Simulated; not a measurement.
`C[C]1=[C](O)[AlH]1`. Total charge 0; spin multiplicity 1. The structure was optimised at the PBE0-D4/def2-TZVP level. It is one conformer, not always the lowest.

```xyz
10

C     1.016   -0.978    0.196
C    -0.283   -0.257    0.099
C    -0.549    1.047   -0.254
O     0.282    2.038   -0.607
Al   -2.102    0.119    0.143
H     1.889   -0.345   -0.006
H     1.049   -1.813   -0.511
H     1.149   -1.407    1.192
H     1.194    1.715   -0.593
H    -3.645   -0.118    0.341
```

Problem. What is the dipole moment at B3LYP/def2-TZVPP? (Estimate.)

Solution. The program gave: 1.40 D, with components (0.46, -1.28, 0.32) D in this frame, pointing from negative to positive charge.

Problem. And with PBE, r2SCAN, ωB97M-V? (Estimate.)

Solution. The calculation gave: PBE 1.40 D, r2SCAN 1.41 D, ωB97M-V 1.38 D.

Problem. Give the Mulliken charges with B3LYP, r2SCAN, PBE in def2-TZVPP. (Estimate.)

Solution. The calculation gave: 
| atom | B3LYP | r2SCAN | PBE |
| --- | --- | --- | --- |
| C1 | -0.23 | -0.16 | -0.23 |
| C2 | -0.11 | -0.17 | -0.09 |
| C3 | 0.00 | -0.02 | -0.01 |
| O4 | -0.29 | -0.32 | -0.24 |
| Al5 | 0.28 | 0.41 | 0.20 |
| H6 | 0.05 | 0.01 | 0.05 |
| H7 | 0.10 | 0.06 | 0.10 |
| H8 | 0.10 | 0.06 | 0.10 |
| H9 | 0.18 | 0.20 | 0.18 |
| H10 | -0.08 | -0.09 | -0.06 |

B3LYP here is the variant with VWN-RPA as its local correlation; programs differ in this.

Wall-clock times of runs on this molecule (10 atoms): PBE0-D4/def2-TZVPP single point, 4.8 s; B97M-V/def2-TZVPP single point, 16 s; wB97M-V/def2-TZVPP single point, 20 s; PBE0-D4/def2-TZVP relaxation, 2.2 min; PBE0-D4/def2-TZVP vibrational analysis, 4.2 min. They ran on 2 threads of Arm Neoverse V1. The hosts were shared with other jobs. The program was a development build.
